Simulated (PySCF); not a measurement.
**Gd(III) with different ligands**

Computed with PySCF 2.14.0, BP86, def2-SVP on the ligands, density fitting, scalar-relativistic core potentials, no spin-orbit coupling, vacuum. The metal has lcecp-1-SVP with ECP53. Each complex is relaxed within the symmetry of a template of the same shape. Distances are means of the shortest metal–ligand contacts, charges and spins Mulliken's; removal energies are rigid, with the ligand's formal charge and no counterpoise, so too large; for an anion taken off a cation in vacuum most of it is the attraction of opposite charges, and multiply charged cations can part far more cheaply with an electron moved from ligand to metal. lcecp potentials hold a fixed number of 4f electrons in the core, out of states, spins and gaps.

| complex | point group | M–first ligand (Å) | charge on M (e) | removal of one first-named ligand (eV) | strongest infrared band, degenerate modes summed (cm⁻¹) | unstable modes (below −25 cm⁻¹) |
| --- | --- | --- | --- | --- | --- | --- |
| [Gd(H2S)2]3+ | C2 | 2.833 | 1.86 | 3.65 | – | 1 (soft) |
| [Gd(MeOH)2]3+ | C2 | 2.190 | 1.95 | 5.09 | 3455 | 0 |

Question: What does the calculation give for [Gd(H2O)2]3+?

Answer: point group: C1, nearly C2, M–first ligand (Å): 2.245, charge on M (e): 2.14, removal of one first-named ligand (eV): 4.39, strongest infrared band, degenerate modes summed (cm⁻¹): 3334, unstable modes (below −25 cm⁻¹): 0.
```xyz
7

Gd    1.0927   -0.0754    0.0030
O    -0.1714    0.0629    1.8526
H     0.0867    0.4384    2.7506
H    -1.1122   -0.2566    2.0119
O    -0.1677   -0.0374   -1.8541
H     0.0791   -0.3568   -2.7767
H    -1.0991    0.3192   -1.9874
```

Members with unstable modes aren't minima as they stand: saddle points kept by symmetry or, where the modes are soft, flat surfaces and noise. Moved off a saddle point of the template and relaxed again: [Gd(H2S)2]3+, [Gd(H2O)2]3+. One start shape was tried for each, so a minimum needn't be the lowest isomer.

Cost: 12 timed runs behind this (inputs of 7 to 13 atoms) needed 0.8 s to 7.5 min of wall time each (median 51 s), on 2 threads of various AMD EPYC, Arm Neoverse and Intel Xeon processors. The hosts were shared with other jobs, which can slow a run.
